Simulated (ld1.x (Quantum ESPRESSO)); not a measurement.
# Pseudopotential generation for strontium (Sr): TM, PBEsol, scalar-relativistic.

Sr (Z = 38), norm-conserving Troullier–Martins (Kleinman–Bylander form), made with ld1.x (Quantum ESPRESSO) 7.5 (PBEsol, scalar-relativistic). Core [Ar] 3d10, reference 4s2 4p6 4d0 5s1 5p1. Waves: 4p (bound): rc 1.95 bohr; 4d (bound, empty): rc 2.25 bohr; 4s (bound): rc 1.75 bohr. Local part: the s channel. Core correction: a·sin(br)/r model core inside 1.40 bohr.

Occupied shells without a wave of their own: 5p, 5s. They enter only through the test configuration that unscreens the potential, and ld1.x also counts them in the model core charge.

All-electron outer shells of the reference configuration (PBEsol, scalar-relativistic, ld1.x):

```csv
shell,level (eV),outermost node (bohr),outermost maximum (bohr)
3p,-257.26,0.19,0.43
3d,-129.38,–,0.38
4s,-42.21,0.59,1.19
4p,-24.11,0.61,1.33
5s,-4.18,1.64,3.62
4d,-2.17,0.65,2.04
5p,-1.82,1.95,4.77
```

Task: Does the generator finish with these settings?

Result: Yes, a potential is produced.

Task: Estimate the cutoffs (Ry, on a coarse ladder) from which the occupation-weighted sum of valence levels, in a spherical-Bessel basis at the reference potential, stays within 10 and 1 mRy of its value at 400 Ry.

Result: 40 Ry and 60 Ry.

Task: What does a ghost test show?

Result: Ghost state, extra bound levels that the all-electron valence spectrum of the same l lacks: d at -538.6 eV. A true bound ghost makes a file unfit for plane-wave use.

Task: Which valence shell sets the plane-wave cutoff?

Result: 4s: its level needs 50 Ry to come within 1 mRy, against 30 Ry for 4p.

Task: Tests: 4s2 4p6 4d0 5s2 5p0; 4s2 4p6 4d0 5s1 5p0; 4s2 4p6 4d0 5s0 5p0; 4s2 4p6 4d0.5 5s1.5 5p0; 4s2 4p6 4d0 5s1.5 5p0; 4s2 4p5 4d0 5s2 5p0; 4s2 4p6 4d0 5s0 5p1. Which has the largest error in its energy relative to the reference configuration, and how large is it?

Result: 4s2 4p6 4d0 5s0 5p0, with -1136 meV (all-electron minus pseudo) on +14.48 eV.

ld1.x takes every shell without a wave as core, so the model core holds the 5p, 5s electrons as well and exchange and correlation see them twice. This cancels in the reference configuration, but the file is broken for other ones, and its errors say nothing about a proper core correction.

The run behind this needed 2.3 s (wall time) on one thread (processor not recorded).
